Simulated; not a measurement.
Species: Lr2+. Configuration: [Rn] 5f14 7s1. Calculated with a radial shooting solver on a logarithmic mesh with Libxc functionals: Dirac Kohn-Sham, Slater X-alpha with alpha = 0.722, spin-unpolarised, spherical densities, finite nucleus; Fermi nuclear charge, rms radius 5.95 fm (estimated from 0.836 A^(1/3) + 0.57 fm).

Normalised radial functions P(r) = r R(r) (large component), r in bohr:

```
   r/bohr * 7s1/2 (the largest magnitude, 0.644, reaches the edge; | marks zero)
0.0004858                             |*
0.0007788                             |*
 0.001249                             | *
 0.001986                             | *
 0.003183                             | *
 0.005104                             | *
 0.008182                             |*
  0.01301                             *
  0.02086                          *  |
  0.03345                          *  |
  0.05362                             *
  0.08528                             |    *
   0.1367                             *
   0.2192                       *     |
   0.3514                             |     *
   0.5589                             |   *
    0.896               *             |
    1.437                             | *
    2.303                             |                          *
    3.663                             |                     *
    5.872                             |    *
    9.414                             *
```

7s1/2: eigenvalue -17.939 eV, 6 radial nodes at r = 0.0124, 0.0524, 0.135, 0.294, 0.609, 1.39 bohr, <r> = 2.98 bohr, 90 % of the charge inside 4.26 bohr.

The calculation behind this took 0.21 s of wall time on one thread (processor not recorded).
